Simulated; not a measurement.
Values are calculated unless marked as measured or tabulated.
All-electron atom: Rg in [Rn] 5f14 6d10 7d1 (a chosen configuration; the ground configuration is not known). Code: a radial shooting solver on a logarithmic mesh with Libxc functionals. Model: Dirac Kohn-Sham, SOGGA, spin-unpolarised, spherical densities, finite nucleus; open shells are shared between the two j in proportion to 2j + 1; Fermi nuclear charge, rms radius 6.05 fm (estimated from 0.836 A^(1/3) + 0.57 fm).

X-ray form factor f0, the Fourier transform of the density (f0(0) = 111):

sin(theta)/lambda (1/angstrom)  f0 (electrons)
0.05                                   108.814
0.1                                    105.439
0.15                                   100.750
0.2                                     95.450
0.25                                    90.098
0.3                                     84.994
0.4                                     75.912
0.5                                     68.289
0.6                                     61.859
0.8                                     51.701
1                                       44.230
1.25                                    37.473
1.5                                     32.427
2                                       24.642

Run time: the run behind this needed 0.23 s on one thread (processor not recorded).
